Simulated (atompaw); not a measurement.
# Pseudopotential generation for Bi: PAW (atompaw), LDA (PW92), scalar-relativistic.

Input for atompaw 4.2.0.5:

```
Bi 83
LDA-PW scalarrelativistic loggrid 2001 logderivrange -3 5 201
6 6 5 4 0 0
6 1 2.75
0 0 0
c
c
c
c
c
v
c
c
c
c
v
c
c
c
c
2
2.80 2.00 2.55 2.55
y
-0.75
n
y
1.3
n
y
0.35
n
custom rrkj vanderbiltortho besselshape
3 0 troulliermartins
1.75
2.80
2.80
2.80
2.80
PWSCFOUT
UPFDX 0.0125d0 UPFXMIN -7.d0 UPFZMESH 83.d0
END
```

Command:

```bash
atompaw < Bi.input > Bi.log
```

Output (summary file):

```
[... start of the log left out ...]
 Total energy
   Total                    :   -43038.51991471366637
   Valence                  :     -773.06495801422409

 PAW parameters:
       lmax =            2
         rc =    2.8116910526304943
        irc =         1515
   rc_shape =    2.0061095737820707
    rc_vloc =    2.5531619166363040
    rc_core =    2.5531619166363040
   Vloc: Norm-conserving Troullier-Martins with l= 3;e=   0.0000E+00
   Projector type: RRKJ pseudization + Vanderbilt ortho.
   Bessel compensation charge shape zeroed at   2.0061E+00

 Number of basis functions     5
 No.   n  nodes  l      Energy         Cp coeff         Occ
  1    6    5    0   -0.1217622E+01 -0.6804476E+02  0.2000000E+01
  2  999    6    0   -0.7500000E+00 -0.4224937E+00  0.0000000E+00
  3    6    4    1   -0.4704561E+00  0.3687505E+02  0.2750000E+01
  4  999    5    1    0.1300000E+01  0.2168987E+00  0.0000000E+00
  5  999    3    2    0.3500000E+00  0.2017024E+01  0.0000000E+00

 Eigenvalues of overlap operator (in the basis of projectors):
    1       -1.37898413E-03
    2        1.25347209E-02
    3        7.48370980E+00
    4        1.54962161E+01
    5        1.32944676E+05

The overlap operator has at least one negative eigenvalue!
It might be not positive definite...
Program is stopping.
This probably means that your projectors are too similar
or that your PAW basis is incomplete.
Advice: try to change your input parameters (f.i. : reference energies).
```

The run stopped because the overlap operator built from these waves and projectors is not positive definite.

The run took about 11 s on one core of a shared server CPU.
